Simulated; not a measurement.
The numbers below are computed, except where a source is named.
Species: the neodymium ion Nd3+. Configuration: [Xe] 4f1 5d2 (not the ground configuration).

Code: a radial shooting solver on a logarithmic mesh with Libxc functionals. Model: Dirac Kohn-Sham, BLYP, spin-unpolarised, spherical densities, finite nucleus; open shells are shared between the two j in proportion to 2j + 1; Fermi nuclear charge, rms radius 4.9123 fm.

Energy parts (hartree):
| part | energy |
|---|---|
| total | -9627.8375 |
| kinetic | 10383.1932 |
| electron-nucleus | -23426.7785 |
| Hartree | 3637.7919 |
| exchange-correlation | -222.0441 |

Orbitals (lengths in bohr, moments of r in powers of bohr; r(max) is where P^2 peaks):
orbital      occ.  eigenvalue (hartree)   r(max)      <r>   <1/r>
1s1/2           2             -1595.255  0.01510  0.02363   66.05
2s1/2           2             -259.4166  0.08566   0.1005   15.63
2p1/2           2             -245.5315  0.06508  0.08422   15.61
2p3/2           4             -226.4190  0.07053  0.09064   14.03
3s1/2           2             -57.79172   0.2441   0.2661   5.661
3p1/2           2             -51.85949   0.2309   0.2557   5.575
3p3/2           4             -48.04752   0.2426   0.2682   5.179
3d3/2           4             -37.70238   0.1942   0.2396   5.048
3d5/2           6             -36.87932   0.1975   0.2435   4.948
4s1/2           2             -12.91400   0.5638   0.6031   2.372
4p1/2           2             -10.66443   0.5707   0.6180   2.271
4p3/2           4              -9.81658   0.5952   0.6450   2.140
4d3/2           4              -6.10465   0.6086   0.6866   1.933
4d5/2           6              -5.95150   0.6165   0.6959   1.901
4f5/2    0.428571              -1.66085   0.6219   0.8589   1.463
4f7/2    0.571429              -1.64038   0.6257   0.8652   1.452
5s1/2           2              -2.74926    1.269    1.383  0.9695
5p1/2           2              -2.08420    1.367    1.519  0.8741
5p3/2           4              -1.94069    1.429    1.589  0.8280
5d3/2         0.8              -1.02311    1.776    2.085  0.6204
5d5/2         1.2              -1.00656    1.801    2.114  0.6107

The highest occupied level is 5d5/2 at -27.390 eV. Summed over all electrons, <r^2> = 42.43 bohr^2, which gives a Langevin (diamagnetic) susceptibility term of -33.6 x 10^-6 cm^3/mol. The density falls to 0.001 e/bohr^3 at r = 3.69 bohr.

The calculation behind this took 0.2 s of wall time on one thread (processor not recorded).
